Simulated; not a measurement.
Reaction (redistribution): `[SiH3]O[Si]1(Cl)CO1` + `C[SiH](O)F` → `F[Si]1(Cl)CO1` + `C[SiH](O)O[SiH3]`

Computed with an electronic-structure code on PBE0-D4/def2-TZVP structures; ΔE is electronic, products minus reactants. CCSD(T)/CBS adds triple-zeta CCSD(T) − MP2 to the extrapolated MP2 energy (def2 sets, frozen cores). One conformer a species, not always the lowest.

| species | MP2/def2-QZVPP energy (Eh) |
| --- | --- |
| `[SiH3]O[Si]1(Cl)CO1` | -1229.30941 |
| `C[SiH](O)F` | -505.13876 |
| `F[Si]1(Cl)CO1` | -963.04913 |
| `C[SiH](O)O[SiH3]` | -771.39382 |

Task: Work out ΔE.

Result: ΔE = (-963.04913) + (-771.39382) − (-1229.30941) − (-505.13876) = 0.00522 Eh = +3.3 kcal/mol. CCSD(T)/CBS gives +3.3 kcal/mol.

Largest T1 diagnostic among the species: 0.012.

Wall times of runs on species here: PBE0-D4/def2-TZVP vibrational analysis (2 runs), 93 s to 1.8 min each. They ran on 2 threads of Intel Xeon Platinum 8488C (where recorded). Some shared hosts; development build.
